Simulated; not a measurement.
Cost and result for the atomization energy of `C[CH2][Ge][SH]` (10 atoms, 9 bonds).

```xyz
10

C    -0.348   -0.321    0.879
C     0.222    0.924    0.232
Ge    0.777    1.001   -1.695
S     0.340   -1.067   -2.397
H    -0.586   -0.153    1.934
H    -1.271   -0.644    0.390
H     0.358   -1.155    0.841
H    -0.476    1.768    0.321
H     1.125    1.263    0.761
H    -0.141   -1.618   -1.267
```

Charge 0, multiplicity 1. Correlated methods include outer-core shells of Ge, which these sets cover unevenly. Scalar relativity is left out up to krypton. The structure was optimised at the PBE0-D4/def2-TZVP level. It is one conformer, not always the lowest. Program: an electronic-structure code. All runs use 4 threads of an Intel Xeon 6975P-C on a shared host. Times are those of one run each, without the atoms' runs, and a repeat can differ threefold. Electronic energies, without spin–orbit coupling; frozen cores. CCSD(T)/CBS adds CCSD(T) − MP2 in def2-TZVPP to the MP2 limit, and its time is that of the two runs behind it. T1 = 0.013. With those shells the extrapolation isn't a true limit. B3LYP takes the VWN-RPA correlation (the form of Gaussian; ORCA's B3LYP/G). HSE06 is the plane-wave form, built on full-range PBE exchange.

CCSD(T)/CBS is a level of theory with its own doubt, some kJ/mol a heavy atom from the limit and from the frozen cores, so smaller differences don't rank the functionals.

```
                            level  functions  wall time  atomization (kJ/mol)  difference from CCSD(T)/CBS  per bond
           LDA (SPW92)/def2-TZVPP        236     0.75 s                3984.1                        484.5      53.8
             revPBE-D4/def2-TZVPP        236      1.1 s                3482.9                        -16.7      -1.9
  PBE-D4/def2-TZVPP (with forces)        236      1.4 s                3557.3                         57.7       6.4
              HSE06-D4/def2-TZVPP        236      1.8 s                3507.0                          7.4       0.8
B3LYP-D4/def2-TZVPP (with forces)        236      2.4 s                3494.2                         -5.4      -0.6
                 CCSD(T)/def2-SVP        108      2.9 s                3298.3                       -201.3     -22.4
              PBE-QIDH/def2-TZVPP        236        3 s                3472.6                        -27.0      -3.0
               ωB97X-V/def2-TZVPP        236      3.6 s                3500.9                          1.3       0.1
                B97M-V/def2-TZVPP        236      3.7 s                3515.2                         15.6       1.7
 ωB97M-V/def2-TZVPP (with forces)        236      5.5 s                3499.1                         -0.5      -0.1
                   MP2/def2-QZVPP        453       14 s                3484.0                        -15.6      -1.7
               CCSD(T)/def2-TZVPP        236       31 s                3411.0                        -88.6      -9.8
                CCSD(T)/CBS(def2)          –       45 s                3499.6                          0.0       0.0
```

From r2SCAN to r2SCAN0 (25 % exact exchange), in def2-TZVPP and without D4, the atomization energy moves by −44.7 kJ/mol: exact exchange takes away binding that semilocal exchange gives to molecules. In def2-TZVPP, CCSD(T) changes the Hartree–Fock value by +862.6 kJ/mol (the triples alone add +53.0 kJ/mol) and MP2 changes it by +884.3 kJ/mol; breaking electron pairs costs correlation energy, which Hartree–Fock lacks. At CCSD(T), def2-SVP lies −201.3 kJ/mol from the extrapolated value and def2-TZVPP −88.6 kJ/mol: correlation converges slowly with the basis, and small sets miss more of it in the bonded molecule than in its fragments.

For some Ge, Se and Sn compounds the MP2-based and the directly extrapolated limit differ by 10 to 25 kJ/mol.
